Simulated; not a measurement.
# Match the barriers

Saddle point of C₂H₁₀SSi, singlet (C₂H₈SSi (C[SiH](C)S) + H₂ → C₂H₈Si (C[SiH2]C) + H₂S; bonds formed: Si1–H7, S2–H6; bonds broken: Si1–S2, H6–H7), PBE0-D4/def2-TZVP structure:

```xyz
14
angstrom
Si -0.3164 -0.2869 0.2797
S 2.0819 0.6283 0.1332
C -0.2772 -0.7972 -1.5111
C -0.8504 1.3918 0.8718
H -1.3561 -1.2208 0.8498
H 1.2565 -0.6196 1.1520
H 0.6029 -1.1720 1.4691
H 2.5488 -0.3480 -0.6615
H -1.2932 -1.0442 -1.8341
H 0.1471 -0.0181 -2.1434
H 0.3300 -1.6991 -1.6260
H -0.4942 2.1770 0.2046
H -1.9401 1.4249 0.9487
H -0.4395 1.5838 1.8672
```

Basis: def2-TZVPP, with def2-QZVPP for the basis limit; cores frozen in the correlated methods. Extrapolation: Hartree–Fock as exp(−7.88 √X), correlation as X^−2.97. Four methods, as single points on the PBE0-D4 structures, gave these electronic barriers from the start structure: 203.9, 220.3, 252.4, 299.8 kJ/mol.

Question: The methods were, in alphabetical order, BHLYP-D4, HF, PBE-D4, PBE0-D4. Which gave which? (Judge from chemistry; the calculation decides.)

Answer: Computed: PBE-D4 203.9; PBE0-D4 220.3; BHLYP-D4 252.4; HF 299.8 kJ/mol. For comparison, CCSD(T) at an estimated basis limit (MP2 extrapolated from triple and quadruple zeta, plus CCSD(T) − MP2 in triple zeta) gives 242.1 kJ/mol.

No T1 diagnostic of these runs exceeds 0.012.

For scale, one of the runs: CCSD(T)/def2-TZVPP, 286 basis functions, launched by `dft run in.yaml --threads 8 --pin off --events-out ev --progress --plain --max-ram 19148MiB`. Time: 64 s of wall clock on 8 CPU threads of an Intel Xeon Platinum 8488C; the host was shared. Peak host memory: 8.2 GiB.
